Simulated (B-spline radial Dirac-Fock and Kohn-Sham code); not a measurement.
## Energy-loss ionisation edge M4 of Fr

System: atomic francium, [Rn] 7s1. Method: the first Born approximation with generalised oscillator strengths from a Dirac-Hartree-Slater potential (longitudinal and transverse terms; continuum final states only, so no white lines or fine structure). Computed with a radial B-spline solver. The edge is taken at 3136.0 eV (tabulated value).

Input file task.json (cfg lists n, l and occupation; rrms is the nuclear radius in fm):

```json
{"items": [{
  "Z": 87,
  "q": 0,
  "cfg": [[1, 0, 2], [2, 0, 2], [2, 1, 6], [3, 0, 2], [3, 1, 6], [3, 2, 10], [4, 0, 2], [4, 1, 6], [4, 2, 10], [4, 3, 14], [5, 0, 2], [5, 1, 6], [5, 2, 10], [6, 0, 2], [6, 1, 6], [7, 0, 1]],
  "A": 223,
  "rrms": 5.6951,
  "do": "eels",
  "beams": [[60, 10], [60, 20], [60, 50], [60, 100], [80, 5], [80, 20], [100, 100], [120, 10], [120, 20], [120, 50], [200, 5], [200, 10], [300, 5], [300, 50]],
  "edges": {"M4": 3136.0}
}]}
```

Run with: `python xray2_run.py task.json out`

Partial cross sections σ(β, Δ) in barn, integrated over a window Δ above the edge and up to the collection semi-angle β, for parallel illumination:

```csv
E₀ (kV),β (mrad),Δ = 25 eV,Δ = 50 eV,Δ = 100 eV,Δ = 200 eV,Δ = 300 eV
60,10,4.32,6.89,11.3,19.0,25.5
60,20,14.9,23.7,39.1,65.8,88.6
60,50,50.4,80.7,134,228,310
60,100,85.1,137,228,391,537
80,5,1.55,2.47,4.07,6.80,9.12
80,20,18.4,29.4,48.5,81.7,110
100,100,74.5,120,200,345,476
120,10,8.48,13.5,22.3,37.4,50.4
120,20,23.2,37.1,61.5,104,141
120,50,52.6,84.4,140,240,328
200,5,?,?,?,?,?
200,10,13.1,20.9,34.6,58.2,78.6
300,5,6.91,11.0,18.2,30.5,41.1
300,50,48.3,77.6,130,223,307
```

Problem. Give the row for 200 kV and 5 mrad.

Solution. 4.26 b for 25 eV, 6.79 b for 50 eV, 11.2 b for 100 eV, 18.7 b for 200 eV, 25.2 b for 300 eV.
